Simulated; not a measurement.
The structure below was handed to an optimiser as a first guess. C2H10Ge2 (intended: SMILES [CH3][GeH2][CH2][GeH3]), flat 2D drawing with 0.05 A of noise.

```xyz
14

C      2.8559    -0.1118    -0.0482
Ge     0.9384     0.0088    -0.0524
C     -1.0179     0.0115     0.0174
Ge    -2.7630    -0.0376     0.0517
H      3.0001    -1.0738    -0.0066
H      2.9944     1.0852    -0.0067
H      4.0166     0.0307     0.0846
H      1.0157    -1.4713     0.0735
H      1.0699     1.5488    -0.0642
H     -0.9366    -1.1457    -0.0047
H     -0.9670     1.1236    -0.0373
H     -2.8234     1.6179     0.0025
H     -2.9595    -1.6079    -0.0152
H     -4.4236     0.0216     0.0055
```
Charge 0, spin multiplicity 1.

Method: PBE0/def2-TZVP, restricted as run.

After 34 energy evaluations the energy has fallen by 13.75 eV and the intended bonds are there. The end point (C1): minimum.

Final geometry:
```xyz
14

C      1.9259    -0.0019     0.8430
Ge     0.9886    -0.2082    -0.8596
C     -0.7829     0.6292    -0.7920
Ge    -2.0457    -0.2158     0.4377
H      1.3667    -0.4773     1.6502
H      2.0484     1.0560     1.0816
H      2.9141    -0.4607     0.7888
H      0.8259    -1.7070    -1.1917
H      1.8153     0.4462    -1.9881
H     -1.2184     0.6112    -1.7940
H     -0.6650     1.6782    -0.5084
H     -3.3939     0.5292     0.4329
H     -2.2884    -1.6787     0.0249
H     -1.4905    -0.2004     1.8746
```

Bonds are judged by distance (1.2 times the sum of covalent radii, 1.32 for bridging hydrogen, 1.5 where pieces are held stiffly; atoms across a flat four-ring of two O, N, S or halogen bridges, and doubly bridged s-block atoms, are not joined).
